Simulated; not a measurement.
Th65+, 25 electrons, occupied as [Ar] 3d7.

All-electron calculation, scalar-relativistic Kohn-Sham, exchange-only LDA, spin-polarised, spherical densities, point nucleus; open shells are filled with parallel spins first (spin-orbit coupling, left out, can overturn this in heavy ions). Program: a radial shooting solver on a logarithmic mesh with Libxc functionals.

Energy parts (hartree):
total: -22291.0516
kinetic: 26598.0543
electron-nucleus: -51606.2156
Hartree: 2982.4562
exchange: -265.3465

Orbitals (lengths in bohr, moments of r in powers of bohr; <r^-3> diverges for s and p1/2; r(max) is where P^2 peaks; r(90%) holds 90 % of the orbital's charge):
orbital	occ.	eigenvalue (hartree)	<r^-3>	<r^4>	r(max)	r(90%)
1s up	1	-4208.387	-	2.195e-07	0.008443	0.0260
1s down	1	-4208.365	-	2.195e-07	0.008443	0.0260
2s up	1	-912.5756	-	0.00002986	0.04986	0.0920
2s down	1	-911.9471	-	0.00002982	0.04984	0.0920
2p up	3	-790.5873	43650	0.00002645	0.04233	0.0892
2p down	3	-790.0437	43700	0.00002640	0.04231	0.0892
3s up	1	-337.7279	-	0.0009289	0.1386	0.216
3s down	1	-336.9768	-	0.0009321	0.1386	0.217
3p up	3	-303.0549	11440	0.001041	0.1399	0.223
3p down	3	-302.3237	11410	0.001045	0.1400	0.224
3d up	5	-274.9743	1316	0.0007435	0.1130	0.206
3d down	2	-274.0824	1313	0.0007483	0.1131	0.207

The highest occupied level is 3d down at -7458.2 eV. Spin moment in Bohr magnetons: 3. The density falls to 0.001 e/bohr^3 at r = 0.51 bohr. For comparison, the ionisation energy in NIST's Atomic Spectra Database is 7480 eV (theoretical). In exact Kohn-Sham theory the highest level is minus the ionisation energy, but local and semilocal functionals leave it too shallow, through self-interaction and a potential that decays too fast; potentials with the right tail come closer.

Cost: the calculation behind this took 0.15 s of wall time on one thread (processor not recorded).
